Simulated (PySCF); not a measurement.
# `FC(F)(F)[SiH2][SiH3]`, CH5F3Si2

Molfile (atoms numbered from 1):
```
CH5F3Si2
     RDKit          3D

 11 10  0  0  0  0  0  0  0  0999 V2000
   -1.6389   -0.0102    1.5749 F   0  0  0  0  0  0  0  0  0  0  0  0
   -1.6602    0.1971    0.2445 C   0  0  0  0  0  0  0  0  0  0  0  0
   -1.6742    1.5310    0.0606 F   0  0  0  0  0  0  0  0  0  0  0  0
   -2.8392   -0.2687   -0.2023 F   0  0  0  0  0  0  0  0  0  0  0  0
   -0.1506   -0.6367   -0.6389 Si  0  0  0  0  0  4  0  0  0  0  0  0
    1.8257    0.2717    0.2184 Si  0  0  0  0  0  4  0  0  0  0  0  0
   -0.3229   -0.3652   -2.0877 H   0  0  0  0  0  0  0  0  0  0  0  0
   -0.2741   -2.0919   -0.3749 H   0  0  0  0  0  0  0  0  0  0  0  0
    2.9782   -0.3692   -0.4677 H   0  0  0  0  0  0  0  0  0  0  0  0
    1.8524    1.7351   -0.0308 H   0  0  0  0  0  0  0  0  0  0  0  0
    1.9079    0.0067    1.6771 H   0  0  0  0  0  0  0  0  0  0  0  0
  1  2  1  0
  2  3  1  0
  2  4  1  0
  2  5  1  0
  5  6  1  0
  5  7  1  0
  5  8  1  0
  6  9  1  0
  6 10  1  0
  6 11  1  0
M  END
```

The calculation used quadratic response CAM-B3LYP/def2-TZVPD first hyperpolarisability, Taylor convention, gas phase (PySCF 2.14.0). Geometry: PBE0-D3(BJ)/def2-TZVP.

(1) Give the tensor of the static β(0;0,0) in the axes of these coordinates.

Answers

(1) In au, Taylor convention; rows are the first index (the induced dipole):
```csv
,xx,yy,zz,xy,xz,yz
x,-172.3,-33.8,-33.9,+10.1,+13.5,-6.9
y,+10.1,+41.6,+11.3,-33.8,-6.9,+12.1
z,+13.5,+12.1,+44.7,-6.9,-33.9,+11.3
```
Norm of βᵢ = ⅓ Σⱼ (βᵢⱼⱼ + βⱼᵢⱼ + βⱼⱼᵢ): 257.9 au, hyper-Rayleigh value 95.3 au.

Cost: the PySCF run behind this (11 atoms in its input) took 48 s on one thread of Arm Neoverse V1, with a peak memory of 1.1 GiB. The host was shared with other jobs, which can slow a run.
